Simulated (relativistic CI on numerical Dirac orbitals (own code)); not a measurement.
## Th I: computed level list

Calculated at this level of theory: Dirac-Coulomb-Breit CI, separate exchange-only KLI orbitals for each configuration, QED by a radiative potential, valence Slater integrals scaled by 0.85, P86 correlation energy added to each configuration (own radial code, finite nucleus).

Configurations in the expansion (outside the closed core [Rn]): 6d2 7s2, 6d3 7s, 6d 7s2 5f, 6d 7s2 7p, 6d2 7s 7p, 6d4, 6d2 7s 5f, 6d3 7p, 6d2 7s 7d, 6d 7s2 6f, 6d3 5f, 6d 7s 5f 7p, 7s 5f2 7p, 7s 5f 7p2, 6d 5f 7p2, 6d 5f2 7p, 6d 5f 7p 7d, 7s2 5f 7p, 7s 5f 7p 7d, 7s2 7p2, 7s 7p3, 7s 7p2 7d, 6d2 7p2, 6d 7p3. Double excitations out of closed p, d and f shells are left out; levels of such configurations are missing from the list, as are those of other unlisted configurations, and high levels can miss mixing partners. These lack a partner that the ground configuration has and come out too high: 6d 7s2 6f.

The lowest level is 6d2 7s2 3F_2, with 77 % of that term; Hund's rules for 6d2 7s2 give 3F with J = 2, in agreement.

| No. | Configuration | Term | J | E (cm⁻¹) | % | Next component (%) | jj configuration (%) |
| --- | --- | --- | --- | --- | --- | --- | --- |
| 1 | 6d2 7s2 | 3F | 2 | 0.0 | 77 | 9 1D | 6d3/2^2 (80) |
| 2 | 6d2 7s2 | 3F | 3 | 2054.0 | 87 | 5 6d3 7s 3F | 6d3/2 6d5/2 (87) |
| 3 | 6d2 7s2 | 3P | 0 | 2112.3 | 65 | 23 6d3 7s 3P | 6d3/2^2 (50) |
| 4 | 6d2 7s2 | 3P | 1 | 2907.4 | 65 | 25 6d3 7s 3P | 6d3/2 6d5/2 (65) |
| 5 | 6d2 7s2 | 3P | 2 | 3127.4 | 46 | 18 6d3 7s 3P | 6d3/2 6d5/2 (65) |
| 6 | 6d2 7s2 | 3F | 4 | 3868.3 | 79 | 6 1G | 6d5/2^2 (47) |
| 7 | 6d3(4F) 7s | 5F | 1 | 5808.5 | 94 | 3 3D | 6d3/2^3 7s (45) |
| 8 | 6d2 7s2 | 1D | 2 | 6088.4 | 50 | 17 3P | 6d5/2^2 (67) |
| 9 | 6d3(4F) 7s | 5F | 2 | 6292.6 | 94 | 2 6d 7s 5f 7p 5F | 6d3/2^2 6d5/2 7s (59) |
| 10 | 6d3(4F) 7s | 5F | 3 | 6990.3 | 96 | 2 6d 7s 5f 7p 5F | 6d3/2^2 6d5/2 7s (65) |
| 11 | 6d 7s2 7p | 3F° | 2 | 7006.7 | 35 | 20 6d2 7s 7p 3F° | 6d3/2 7p1/2 (50) |
| 12 | 6d2 7s2 | 1G | 4 | 7595.0 | 62 | 13 6d3 7s 1G | 6d3/2 6d5/2 (36) |
| 13 | 6d3(4F) 7s | 5F | 4 | 7876.4 | 88 | 6 6d2 7s2 1G | 6d3/2 6d5/2^2 7s (67) |
| 14 | 6d3(4F) 7s | 5F | 5 | 8800.9 | 92 | 5 3G | 6d3/2 6d5/2^2 7s (50) |
| 15 | 6d 7s2 5f | 3H° | 4 | 9218.4 | 65 | 18 1G° | 6d3/2 5f5/2 (83) |
| 16 | 6d 7s2 5f | 3F° | 2 | 9560.3 | 41 | 25 6d2 7s 7p 5G° | 6d3/2 5f5/2 (44) |
| 17 | 6d 7s2 7p | 3D° | 1 | 9926.2 | 34 | 20 6d2 7s 7p 3D° | 6d3/2 7p1/2 (38) |
| 18 | 6d2(1D) 7s<2D> 7p | 3F° | 3 | 9996.8 | 23 | 23 5G° | 6d3/2^2 7s 7p1/2 (39) |
| 19 | 6d 7s2 7p | 1D° | 2 | 10790.5 | 18 | 17 6d 7s2 5f 3F° | 6d5/2 7p1/2 (31) |
| 20 | 6d2(3F) 7s<4F> 7p | 5G° | 2 | 11422.0 | 25 | 16 6d 7s2 7p 3D° | 6d3/2 6d5/2 7s 7p1/2 (30) |
| 21 | 6d 7s2 5f | 1G° | 4 | 11465.4 | 49 | 17 3H° | 6d5/2 5f5/2 (57) |
| 22 | 6d 7s2 5f | 3F° | 3 | 11628.4 | 58 | 12 6d 7s2 7p 3F° | 6d3/2 5f7/2 (28) |
| 23 | 6d 7s2 5f | 3H° | 5 | 11972.0 | 81 | 11 6d2 7s 5f 3H° | 6d5/2 5f5/2 (50) |
| 24 | 6d3(4P) 7s | 5P | 1 | 12302.6 | 96 | 1 6d 7s 5f 7p 5P | 6d3/2^2 6d5/2 7s (57) |
| 25 | 6d2(3F) 7s<4F> 7p | 5G° | 3 | 12311.9 | 21 | 15 6d 7s2 5f 3F° | 6d3/2 6d5/2 7s 7p1/2 (39) |
| 26 | 6d3(4P) 7s | 5P | 2 | 12666.8 | 93 | 2 6d2 7s2 3P | 6d3/2^2 6d5/2 7s (40) |
| 27 | 6d2(3F) 7s<4F> 7p | 5G° | 4 | 12757.5 | 42 | 19 6d 7s2 5f 3G° | 6d3/2 6d5/2 7s 7p1/2 (53) |
| 28 | 6d2(3F) 7s<4F> 7p | 5G° | 2 | 12795.4 | 18 | 17 6d 7s2 5f 1D° | 6d5/2 5f5/2 (18) |
| 29 | 6d 7s2 5f | 3G° | 3 | 12984.2 | 45 | 17 6d2 7s 7p 5G° | 6d3/2 5f5/2 (48) |
| 30 | 6d 7s2 7p | 3P° | 1 | 13156.3 | 21 | 20 6d2 7s 7p 5F° | 6d3/2^2 7s 7p1/2 (24) |
| 31 | 6d3(4P) 7s | 5P | 3 | 13496.9 | 97 | 1 3D | 6d3/2 6d5/2^2 7s (61) |
| 32 | 6d 7s2 5f | 3P° | 0 | 13731.2 | 33 | 31 6d 7s2 7p 3P° | 6d5/2 5f5/2 (33) |
| 33 | 6d3(2G) 7s | 3G | 3 | 13857.3 | 84 | 5 6d 7s 5f 7p 3G | 6d3/2^2 6d5/2 7s (59) |
| 34 | 6d3(2G) 7s | 3G | 4 | 13927.1 | 60 | 26 3H | 6d3/2^2 6d5/2 7s (65) |
| 35 | 6d2(3F) 7s<4F> 7p | 5F° | 1 | 14422.7 | 44 | 14 6d 7s2 5f 3D° | 6d3/2^2 7s 7p3/2 (20) |
| 36 | 6d2(3F) 7s<4F> 7p | 5F° | 2 | 14520.9 | 36 | 16 6d 7s2 5f 1D° | 6d5/2 5f5/2 (18) |
| 37 | 6d 7s2 5f | 3F° | 4 | 14529.6 | 55 | 15 1G° | 6d5/2 5f7/2 (68) |
| 38 | 6d3(2G) 7s | 3G | 5 | 14573.3 | 50 | 34 3H | 6d3/2^2 6d5/2 7s (59) |
| 39 | 6d 7s2 5f | 3G° | 5 | 14744.7 | 28 | 25 6d2 7s 7p 5G° | 6d5/2^2 7s 7p1/2 (28) |
| 40 | 6d 7s2 5f | 3H° | 6 | 14886.4 | 81 | 12 6d2 7s 5f 3H° | 6d5/2 5f7/2 (81) |
| 41 | 6d 7s2 5f | 3G° | 4 | 15135.1 | 22 | 19 6d2 7s 7p 3F° | 6d3/2^2 7s 7p3/2 (16) |
| 42 | 6d 7s2 7p | 1D° | 2 | 15179.7 | 19 | 9 6d2 7s 7p 1D° | 6d3/2 7p3/2 (21) |
| 43 | 6d 7s2 7p | 3F° | 3 | 15266.7 | 16 | 14 6d 7s2 5f 3D° | 6d3/2 7p3/2 (22) |
| 44 | 6d2(3F) 7s<4F> 7p | 5F° | 3 | 15476.1 | 44 | 9 6d 7s2 5f 1F° | 6d3/2 6d5/2 7s 7p1/2 (30) |
| 45 | 6d3(4F) 7s | 3F | 2 | 15586.9 | 58 | 18 3D | 6d3/2^3 7s (34) |

Energies count from the lowest computed level; ° marks odd parity. Percentages are summed over parent terms; the parents shown are those of the largest component, closed shells are left out there, and <> holds an intermediate term. Filled j subshells are mostly left out of the jj labels.

The mean weight of the leading LS term, summed over parents, in these 45 levels is 55 %, and that of the leading jj configuration (from the same eigenvectors) 47 %.

Correlation outside the listed configurations is missing or only estimated: errors of thousands of cm⁻¹ between configurations and terms are usual at this charge. Rates and lifetimes follow the computed energies and can be off by large factors. The fine structure of a lone outer electron comes out too small, for d and f at times inverted, and misplaced configurations move strength between like terms. 20 of the 35 excited levels that our extract of the measured tables holds in this range could be paired (the sources list more); they are missed by 670 cm⁻¹ on average and 1423 at most, and levels without a partner can miss by more. Some levels of the ground configuration have no partner and can miss by 10 % or more.

LS names give the leading component of a level, which can be under half, so a name can repeat, a term be missing and a line seem to break the LS rules.

Cost: the calculation behind this needed 5.4 s of wall time on one thread of Arm Neoverse V2. The host was shared, so the time is rough.
